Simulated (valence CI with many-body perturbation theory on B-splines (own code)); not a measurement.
Questions on Md LXXIX

Method: relativistic CI+MBPT: five valence electrons over a frozen Dirac-Fock core [Ar], a basis of 7 s, 7 p, 8 d, 6 f, 4 g, 1 h functions for each j, with the one-electron correlation potential Σ1, the two-electron term Σ2, the three-electron term Σ3, Breit, model QED; selected CI, second order for the rest, scaled by the run's own slope (own B-spline code, finite nucleus).

The last digits are not significant, and no measured levels were compared; by estimate large intervals hold to a few tenths of a per cent, small ones and those within an open d or f shell to about a per cent. Only levels of the ground parity were solved; by the run's estimate the other parity begins above the list, which can be wrong where configurations are misplaced.

Levels are named by their leading jj configuration (3d3/2^4 stands for four electrons in 3d with j = 3/2), which in mixed levels can hold well under half, so a name can repeat and another be missing.

Rates and lifetimes use the calculated energies. Strong lines usually hold to 10 to 20 %, long lifetimes can be off by a factor of two.

(1) What is the ground level?

(2) What is the ionisation energy?

(3) How well does LS coupling describe the low levels?

Results:

(1) (3d3/2^4 3d5/2) J=5/2, composition 29 % 3d5 2D + 21 % 3d5 4P + 21 % 3d5 2F, g = 1.201.

(2) 10407 eV; NIST lists 10410 ± 120 eV (theoretical).

(3) Among the lowest 10 levels the leading LS term, summed over configurations, holds 40 % on average. For single configurations the figures are 40 % in LS and 100 % in jj coupling. Terms mix most in the J = 5/2 level at 2335800 cm⁻¹, where the leading one holds 27 %.

The run behind this took 51 s of wall time on one thread of Arm Neoverse N1. The host was shared with other jobs.
